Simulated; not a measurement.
`C[Si](O)(S)BF` + ethanol → `CCOBF` + `C[SiH](O)S`  (cleavage of the B–Si bond)

Isolated molecules relaxed with PBE0-D4/def2-TZVP; ΔE leaves out vibrations. CBS: MP2 limit from def2 TZ/QZ plus the TZ coupled-cluster correction, frozen cores. DFT in def2-TZVPP. One conformer a species, not always the lowest.

`C[Si](O)(S)BF`:

Z-matrix (Å, degrees):
```
C
Si 1 1.863
H 1 1.093 2 111.2
H 1 1.093 2 110.3 3 -120.0
H 1 1.093 2 110.8 3 120.2
O 2 1.647 1 112.9 3 63.4
S 2 2.156 1 104.1 3 -58.2
B 2 2.026 1 114.6 3 -171.4
H 6 0.959 2 117.6 1 -64.1
H 7 1.344 2 94.5 1 -178.7
F 8 1.322 2 120.4 1 -159.4
H 8 1.204 2 123.2 1 25.6
```

`CCO`:

Z-matrix (Å, degrees):
```
C
C 1 1.513
H 1 1.092 2 110.6
H 1 1.093 2 110.8 3 120.4
H 1 1.095 2 111.1 3 -120.1
O 2 1.413 1 112.9 3 56.8
H 2 1.099 1 110.2 3 -178.8
H 2 1.093 1 110.3 3 -60.9
H 6 0.961 2 108.2 1 58.8
```

`CCOBF`:

Z-matrix (Å, degrees):
```
C
C 1 1.508
H 1 1.092 2 110.9
H 1 1.093 2 110.1 3 -119.8
H 1 1.091 2 110.6 3 120.3
O 2 1.421 1 110.3 3 -63.4
H 2 1.093 1 110.7 3 178.4
H 2 1.095 1 110.9 3 58.6
B 6 1.338 2 121.8 1 112.9
F 9 1.326 6 117.7 2 -178.9
H 9 1.199 6 123.1 2 1.1
```

`C[SiH](O)S`:

```xyz
10

C     0.140   -0.518    1.271
Si    0.201    0.524   -0.259
O    -1.331    1.084   -0.482
S     0.922   -0.542   -1.970
H     1.134   -0.897    1.517
H    -0.228    0.072    2.114
H    -0.531   -1.368    1.132
H     1.182    1.636   -0.149
H    -1.508    1.540   -1.306
H     0.018   -1.532   -1.869
```

```json
{"species": "`C[Si](O)(S)BF`", "PBE0 energy (Eh)": "-929.05504"}
{"species": "`CCO`", "PBE0 energy (Eh)": "-154.92408"}
{"species": "`CCOBF`", "PBE0 energy (Eh)": "-279.64763"}
{"species": "`C[SiH](O)S`", "PBE0 energy (Eh)": "-804.40155"}
```

Question: Work out ΔE.

Answer: ΔE = (-279.64763) + (-804.40155) − (-929.05504) − (-154.92408) = -0.07006 Eh = -183.9 kJ/mol. CCSD(T)/CBS gives -189.4 kJ/mol.

Largest T1 diagnostic among the species: 0.013.

From PBE to PBE0 (25 % exact exchange), in def2-TZVPP and without D4, ΔE moves by −6.1 kJ/mol. In def2-TZVPP, CCSD(T) changes the Hartree–Fock value by +15.3 kJ/mol (the triples alone add +1.7 kJ/mol) and MP2 changes it by +9.8 kJ/mol. The D4 term adds +3.9 kJ/mol with B3LYP and +2.2 kJ/mol with PBE0; it sums over pairs of atoms, weighted by their polarisabilities, and B3LYP, whose exchange is more repulsive, gets the larger term.

B3LYP here is the variant with VWN-RPA as its local correlation; programs differ in this.

Wall-clock times of runs on species here (9 to 12 atoms): PBE0-D4/def2-TZVPP single point (4 runs), 1.7 to 3.8 s each on 2 to 4 threads, plus one NVIDIA H100 GPU for one of the runs; PBE0-D4/def2-TZVP relaxation (4 runs), 14 to 32 s each on 2 to 4 threads, plus one NVIDIA H100 GPU for one of the runs; CCSD(T)/def2-TZVPP single point (4 runs), 4.1 s to 2.2 min each on 2 to 4 threads, plus one NVIDIA H100 GPU for one of the runs; PBE0-D4/def2-TZVP vibrational analysis (3 runs), 63 s to 2.5 min each on 2 to 4 threads. They ran on AMD EPYC 7R13 or Arm Neoverse V2 (where recorded). Some hosts and some GPUs were shared, so the times are rough. The program was a development build.
